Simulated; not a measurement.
CH2CuNO⁻, that is Cu(CO)(NH2) with one electron more. Charge -1, multiplicity 2. Geometry B3LYP-D4/def2-SVP, that of the neutral singlet; atoms count from 1.

Cartesian coordinates in Å:
```
Cu -0.302 -0.022 -0.034
C -2.038 0.335 -0.368
O -3.120 0.608 -0.590
N 1.429 -0.374 0.297
H 2.121 -0.498 -0.439
H 1.911 -0.050 1.133
```

The highest occupied level of the charge -1 doublet lies above zero (up to 1.74 eV). By energy differences its removal costs 0.16 eV (vertical, to the charge 0 singlet, at PBE0-D4/def2-TZVPD); a positive level beside a positive removal energy at the same level points to self-interaction error.

Problem. Estimate the Mulliken populations from the PBE0/def2-TZVPD orbitals of the program.

Solution. 
```csv
atom,charge (e),spin (α − β),d electrons
Cu1,-1.04,0.45,9.74
C2,0.42,0.36,–
O3,-0.30,0.19,–
N4,-0.17,-0.01,–
H5,0.04,0.01,–
H6,0.04,0.01,–
```
Mulliken values and Mayer orders depend strongly on the basis. With diffuse functions, as here, like atoms can get unlike values, and bond orders can come out too low or too high.

Problem. Where does the spin sit?

Solution. Summed by element: Cu 0.45, C 0.36, O 0.19, N -0.01, H 0.01, of 1 unpaired in all. Largest on single atoms: Cu1 0.45, C2 0.36, O3 0.19.

Problem. And the Mayer bond orders between bonded heavy atoms (over 0.3)?

Solution. Cu1–C2 0.83 (1.80 Å); Cu1–N4 0.91 (1.80 Å); C2–O3 1.97 (1.14 Å).
